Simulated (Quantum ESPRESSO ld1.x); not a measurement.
The numbers below are computed, except where a source is named.
Species: Rn XVIII. Configuration: [Xe] 4f14 5d1 (the NIST ground configuration).

Code: ld1.x of Quantum ESPRESSO 7.5. Model: scalar-relativistic Kohn-Sham, revPBE, spin-unpolarised, spherical densities, point nucleus.

Energy parts (hartree):
total: -23460.755
kinetic: 26941.562
electron-nucleus: -57985.532
Hartree: 7989.891
exchange-correlation: -406.676

Orbitals (lengths in bohr, moments of r in powers of bohr; r(max) is where P^2 peaks; r(90%) holds 90 % of the orbital's charge):
orbital,occ.,eigenvalue (hartree),r(90%),<r^2>,r(max),<r^4>
1s,2,-3638.79,0.0277,0.0003147,0.009114,2.775e-07
2s,2,-673.442,0.0985,0.004745,0.05338,0.00003924
2p,6,-572.777,0.0947,0.004118,0.04490,0.00003374
3s,2,-174.934,0.239,0.03042,0.1506,0.001394
3p,6,-146.477,0.248,0.03192,0.1518,0.001595
3d,10,-119.330,0.233,0.02647,0.1238,0.001224
4s,2,-51.3841,0.509,0.1427,0.3369,0.02916
4p,6,-42.0433,0.549,0.1641,0.3570,0.03937
4d,10,-31.8151,0.587,0.1805,0.3611,0.05037
4f,14,-20.6631,0.624,0.1879,0.3187,0.06362
5s,2,-19.4107,1.03,0.6002,0.7045,0.4956
5p,6,-16.4171,1.13,0.7253,0.7719,0.7281
5d,1,-12.9329,1.29,0.9178,0.8578,1.187

The highest occupied level is 5d at -351.92 eV. The density falls to 0.001 e/bohr^3 at r = 1.88 bohr. Summed over all electrons, <r^2> = 12.73 bohr^2, which gives a Langevin (diamagnetic) susceptibility term of -10.1 x 10^-6 cm^3/mol. For comparison, the ionisation energy in NIST's Atomic Spectra Database is 367 eV (theoretical). In exact Kohn-Sham theory the highest level is minus the ionisation energy, but local and semilocal functionals leave it too shallow, through self-interaction and a potential that decays too fast; potentials with the right tail come closer.

Beside tabulated values, note that spin-unpolarised runs miss the spin-polarisation part of the exchange energy of open shells, and scalar-relativistic runs lack spin-orbit coupling.

Timing: the run behind this needed 0.73 s of wall time on one thread (processor not recorded).
